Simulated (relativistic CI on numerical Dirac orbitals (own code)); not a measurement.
# Forbidden transitions in Ts105+

Computed by Dirac-Coulomb-Breit CI, orbitals from a KLI potential per configuration, model QED, unscaled Slater integrals (own radial code, finite nucleus).

Configuration list (outside the closed core [Ne]): 3s2, 3s.3p, 3p2, 3s.3d, 3d2, 3p.3d, 3p.4s, 3s.4s, 3d.4s, 3s.4p, 3s.4d, 3s.4f, 3s.5s, 3s.5p, 4s2, 3s.5d. Levels of other configurations are missing.

| λ vac (Å) | Lower | Upper | Type | A (s⁻¹) | E lower (eV) | E upper (eV) |
| --- | --- | --- | --- | --- | --- | --- |
| 2.3219 | 3s.3d 1D_2 [14] | 3d2 1S_0 [35] | E2 | 7.20e+11 | 5303.4 | 10643.3 |
| 2.3261 | 3s.3p 3P°_0 [2] | 3p.3d 3P°_2 [15] | E2 | 1.86e+11 | 262.4 | 5592.4 |
| 2.3367 | 3s.3p 3P°_1 [3] | 3p.3d 3F°_3 [16] | E2 | 3.09e+11 | 293.6 | 5599.6 |
| 2.3378 | 3s2 1S_0 [1] | 3s.3d 1D_2 [14] | E2 | 3.85e+11 | 0.0 | 5303.4 |
| 2.3380 | 3s.3d 3D_3 [13] | 3d2 3F_4 [33] | E2 | 4.06e+11 | 5271.9 | 10574.8 |
| 2.3398 | 3s.3p 3P°_1 [3] | 3p.3d 3P°_2 [15] | E2 | 1.21e+11 | 293.6 | 5592.4 |
| 2.3429 | 3s.3d 1D_2 [14] | 3d2 1D_2 [34] | E2 | 4.96e+11 | 5303.4 | 10595.3 |
| 2.3520 | 3s.3d 1D_2 [14] | 3d2 3F_4 [33] | E2 | 2.08e+11 | 5303.4 | 10574.8 |
| 2.6879 | 3s.3p 3P°_0 [2] | 3p.3d 3F°_2 [11] | E2 | 5.74e+10 | 262.4 | 4875.1 |
| 2.7062 | 3s.3p 3P°_1 [3] | 3p.3d 3F°_2 [11] | E2 | 8.21e+10 | 293.6 | 4875.1 |
| 3.1341 | 3s.3p 3P°_0 [2] | 3s.3p 3P°_2 [5] | E2 | 3.01e+10 | 262.4 | 4218.3 |
| 3.1590 | 3s.3p 3P°_1 [3] | 3s.3p 3P°_2 [5] | E2 | 4.48e+10 | 293.6 | 4218.3 |
| 3.1590 | 3s.3p 3P°_1 [3] | 3s.3p 3P°_2 [5] | M1 | 2.22e+11 | 293.6 | 4218.3 |

Terms are leading LS components. Brackets give the number of a level in order of energy, since labels repeat. The list gives strong lines, with weight on those to low levels. Levels whose partners in the same complex of configurations lie outside the list can be far off, and so can their lines. Rates are taken at the computed energies, electric ones in the length gauge.

At this charge energies of transitions that change n are usually good to better than 1 %, and those within a shell (Δn = 0) to a few per cent.

From the table, what is the radiative lifetime of 3s.3p 3P°_2?

The listed rates from this level add up to about 2.97e+11 s⁻¹, 99 % of its decay; with all channels τ = 3.34e-12 s.

LS names give the leading component of a level, which can be under half, so a name can repeat, a term be missing and a line seem to break the LS rules.

Timing: the calculation behind this took 1.2 s on one thread (processor not recorded).
